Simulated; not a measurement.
Saddle point of C2H6BFO, singlet (C₂H₆BFO ([CH3][CH2][B]([OH])[F]) → C₂H₆ (CC) + BOF; bonds formed: C2–H5; bonds broken: B1–C2, O4–H5), PBE0-D4/def2-TZVP structure:

```xyz
11
angstrom
B -0.4205 -0.1723 1.4399
C 0.6137 0.1395 -0.0194
C -0.2272 -0.1297 -1.2573
O -0.5687 0.8711 2.1585
H 0.1738 0.9213 0.9453
F -0.8146 -1.4363 1.4239
H 1.3436 -0.6425 0.2045
H 1.2291 1.0424 -0.1643
H -0.9493 0.6725 -1.4219
H 0.4003 -0.2015 -2.1478
H -0.7801 -1.0646 -1.1613
```

Energies are electronic, without zero-point energy. Barriers and step energies count from the start structure reached by relaxing down the imaginary mode; all methods use the PBE0-D4 structures, on which another method's saddle can fall below an end. Basis: def2-TZVPP, with def2-QZVPP for the basis limit; cores frozen in the correlated methods. B3LYP uses VWN-RPA correlation. Extrapolation: Hartree–Fock as exp(−7.88 √X), correlation as X^−2.97.

```json
{"method": "SPW92", "barrier (kJ/mol)": "230.9", "step energy (kJ/mol)": "141.1"}
{"method": "PBE-D4", "barrier (kJ/mol)": "?", "step energy (kJ/mol)": "103.3"}
{"method": "BLYP-D4", "barrier (kJ/mol)": "?", "step energy (kJ/mol)": "81.7"}
{"method": "r2SCAN-D4", "barrier (kJ/mol)": "258.1", "step energy (kJ/mol)": "112.6"}
{"method": "B97M-V", "barrier (kJ/mol)": "273.2", "step energy (kJ/mol)": "104.3"}
{"method": "PBE0-D4", "barrier (kJ/mol)": "266.7", "step energy (kJ/mol)": "120.1"}
{"method": "B3LYP-D4", "barrier (kJ/mol)": "272.8", "step energy (kJ/mol)": "98.3"}
{"method": "r2SCAN0-D4", "barrier (kJ/mol)": "276.8", "step energy (kJ/mol)": "124.6"}
{"method": "BHLYP-D4", "barrier (kJ/mol)": "303.5", "step energy (kJ/mol)": "115.8"}
{"method": "CAM-B3LYP-D4", "barrier (kJ/mol)": "?", "step energy (kJ/mol)": "110.3"}
{"method": "wB97X-V", "barrier (kJ/mol)": "280.1", "step energy (kJ/mol)": "116.1"}
{"method": "wB97M-V", "barrier (kJ/mol)": "276.3", "step energy (kJ/mol)": "111.7"}
{"method": "B2PLYP", "barrier (kJ/mol)": "273.9", "step energy (kJ/mol)": "96.3"}
{"method": "PBE-QIDH", "barrier (kJ/mol)": "279.2", "step energy (kJ/mol)": "121.9"}
{"method": "RPA on PBE", "barrier (kJ/mol)": "276.9", "step energy (kJ/mol)": "97.8"}
{"method": "HF", "barrier (kJ/mol)": "349.5", "step energy (kJ/mol)": "109.2"}
{"method": "MP2", "barrier (kJ/mol)": "268.8", "step energy (kJ/mol)": "100.6"}
{"method": "CCSD", "barrier (kJ/mol)": "294.6", "step energy (kJ/mol)": "109.5"}
{"method": "CCSD(T)", "barrier (kJ/mol)": "280.9", "step energy (kJ/mol)": "106.6"}
```

Problem. Fill in the withheld barriers. (An estimate is asked for; the value comes from the calculation.)

Solution. Computed: CAM-B3LYP-D4 281.2; BLYP-D4 252.1; PBE-D4 239.9 kJ/mol. Each is the energy of the saddle less that of the start structure, by the same method.

For comparison, the barrier by CCSD(T) at an estimated basis limit (MP2 extrapolated from triple and quadruple zeta, plus CCSD(T) − MP2 in triple zeta) is 280.1 kJ/mol.

No T1 diagnostic of these runs exceeds 0.015.

Labels in which every atom is bracketed show which atoms are joined, not bond orders.

For scale, one of the runs: CCSD(T)/def2-TZVPP, 239 basis functions, launched by `dft run in.yaml --threads 4 --pin off --events-out ev --progress --plain --max-ram 9574MiB`. Time: 2 min of wall clock on 4 CPU threads of an Arm Neoverse V2; the host was shared. Peak host memory: 4.9 GiB.
